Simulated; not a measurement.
A set of 12 reactions (isomerisation), with CCSD(T)/CBS values in kJ/mol:

| reaction | ΔE |
| --- | --- |
| `C[Si]1(F)CN1` → `CN(C)[Si]F` | -1.1 |
| `CC(C)=C=[Se]` → `C1=C[Se]CC1` | -79.4 |
| `B1C=CC1` → `BCC#C` | 84.2 |
| `FC1=C[SiH2]BC1` → `C=CC1[SiH2]B1F` | -27.4 |
| `NC#C[SeH]` → `C[Se]C#N` | -147.0 |
| `C#CCOC=O` → `OC=C=C1CO1` | 152.8 |
| `C1=CCCC=C1` → `C1CC2=C1CC2` | 277.3 |
| `[CH3][GaH][CH2]O` → `C[CH](O)[GaH2]` | 24.7 |
| `C=C[Si](O)(O)O` → `CO[SiH](O)C=O` | 253.2 |
| `C#CN(C)CN` → `C/N=C\C=N\C` | -86.7 |
| `BOC(C)[SiH3]` → `BO[SiH](C)C` | -238.1 |
| `C=C[SiH]1CN1` → `CC([SiH3])=C=N` | -7.3 |

Program: an electronic-structure code. Geometries: PBE0-D4/def2-TZVP. ΔE: electronic, gas phase. CCSD(T)/CBS adds triple-zeta CCSD(T) − MP2 to the extrapolated MP2 energy (def2 sets, frozen cores). DFT in def2-TZVPP. B3LYP here is the variant with VWN-RPA as its local correlation; programs differ in this. For Ga, Se outer-core shells are correlated without core-valence functions, which leaves a few kJ/mol of doubt a bond. Scalar relativity is left out up to krypton. One conformer a species, not always the lowest. Close contacts that the SMILES don't draw, and that count in the energies: Ga···O 2.32 Å in `C[CH](O)[GaH2]`.

Q: Give the mean, mean absolute and largest difference (level minus CCSD(T)/CBS, kJ/mol) for: PBE-D4, r2SCAN-D4, PBE0-D4, B3LYP-D4, ωB97X-V, ωB97M-V, B2PLYP, PBE, r2SCAN, PBE0, SCS-MP2/def2-TZVPP, CCSD(T)/def2-TZVPP, HF/def2-QZVPP, SCS-MP2/def2-QZVPP. (Estimate.)

A: The calculation gave: 
```
             level  mean  mean absolute  largest
            PBE-D4  -5.7           17.4    -46.1
         r2SCAN-D4  -1.5           11.3    -31.1
           PBE0-D4  -1.6           12.2    -34.6
          B3LYP-D4  -3.3           11.4    -21.1
           ωB97X-V  -2.0           10.0    -24.2
           ωB97M-V  -1.4            5.6    -10.3
            B2PLYP  -2.7            6.9    -17.2
               PBE  -6.3           18.6    -47.6
            r2SCAN  -1.7           11.5    -31.5
              PBE0  -2.0           12.7    -35.9
SCS-MP2/def2-TZVPP  -3.3            5.9    -15.1
CCSD(T)/def2-TZVPP  -2.5            4.0     -8.0
     HF/def2-QZVPP   1.1           16.3     37.7
SCS-MP2/def2-QZVPP  -1.7            4.9     11.5
```

The largest T1 diagnostic in the set is 0.015, for `C#CCOC=O` (customary mark 0.02).

CCSD(T)/CBS is a level of theory with its own doubt, and the functionals carry their triple-zeta basis error, so these figures describe this set and don't rank the functionals.

Wall-clock times of runs on species here (7 to 14 atoms): PBE-D4/def2-TZVPP single point (24 runs), 1.1 to 3.8 s each on 2 to 4 threads; r2SCAN-D4/def2-TZVPP single point (24 runs), 1.7 to 7.5 s each on 2 to 4 threads; wB97X-V/def2-TZVPP single point (24 runs), 2.8 to 12 s each on 2 to 4 threads; wB97M-V/def2-TZVPP single point (24 runs), 3.9 to 18 s each on 2 to 4 threads; PBE0-D4/def2-TZVP relaxation (24 runs), 11 s to 4.6 min each on 2 to 4 threads, plus one NVIDIA H100 GPU for 2 of the runs; CCSD(T)/def2-TZVPP single point (24 runs), 6 s to 19 min each on 2 to 4 threads, plus one NVIDIA H100 GPU for 2 of the runs. They ran on various AMD EPYC, Arm Neoverse and Intel Xeon processors (where recorded). Some hosts and some GPUs were shared, so the times are rough. The program was a development build.
